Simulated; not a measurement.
Which is lower?

Two relaxed structures of C2H2AlO, doublet (PBE0-D4/def2-TZVP; forces vanish, vibrations not checked).

A:

```json
{"atom": "C1", "x (Å)": "1.8065", "y (Å)": "-2.0557", "z (Å)": "1.0529"}
{"atom": "C2", "x (Å)": "1.0534", "y (Å)": "-1.0531", "z (Å)": "0.7838"}
{"atom": "O3", "x (Å)": "0.2954", "y (Å)": "-0.1317", "z (Å)": "0.4102"}
{"atom": "Al4", "x (Å)": "-0.7816", "y (Å)": "0.8333", "z (Å)": "-0.5211"}
{"atom": "H5", "x (Å)": "-1.1614", "y (Å)": "0.2525", "z (Å)": "-1.9269"}
{"atom": "H6", "x (Å)": "-1.2123", "y (Å)": "2.1546", "z (Å)": "0.2012"}
```

B:

C1  (1.800, -1.946, 1.280)
C2  (1.068, -1.345, 0.542)
O3  (0.291, -0.724, -0.261)
Al4  (-0.630, 0.732, -0.361)
H5  (-1.391, 0.818, -1.765)
H6  (2.449, -2.483, 1.926)
(Å)

Basis: def2-TZVPP; cores frozen in the correlated methods; orbitals are unrestricted. B3LYP uses VWN-RPA correlation.

Task: Which structure is lower at CCSD(T), and by how much? (Judge from chemistry; the value comes from the calculation.)

Result: The calculation gives: B, by 1.988 eV (electronic energy, against the other). By their contacts, A is C₂H₂AlO ([C][C][O][AlH2]) and B is C₂H₂AlO ([CH][C][O][AlH]).

All methods give the same order:

| method | E(B) − E(A) (eV) |
| --- | --- |
| PBE-D4 | -2.102 |
| r2SCAN-D4 | -1.985 |
| PBE0-D4 | -2.099 |
| B3LYP-D4 | -1.960 |
| wB97M-V | -1.870 |
| HF | -1.690 |
| MP2 | -2.344 |
| CCSD | -1.940 |
| CCSD(T) | -1.988 |

The T1 diagnostic stays at or below 0.022. ⟨S²⟩ of the unrestricted Hartree–Fock references: 0.76 (a pure state has 0.75).

Labels in which every atom is bracketed show which atoms are joined, not bond orders.

For scale, one of the runs: CCSD(T)/def2-TZVPP, 163 basis functions, launched by `dft run in.yaml --threads 2 --pin off --events-out ev --progress --plain --max-ram 4352MiB`. The run took 94 s on 2 CPU threads of an Arm Neoverse V2 (shared host), with 3 GiB of host memory at its peak.
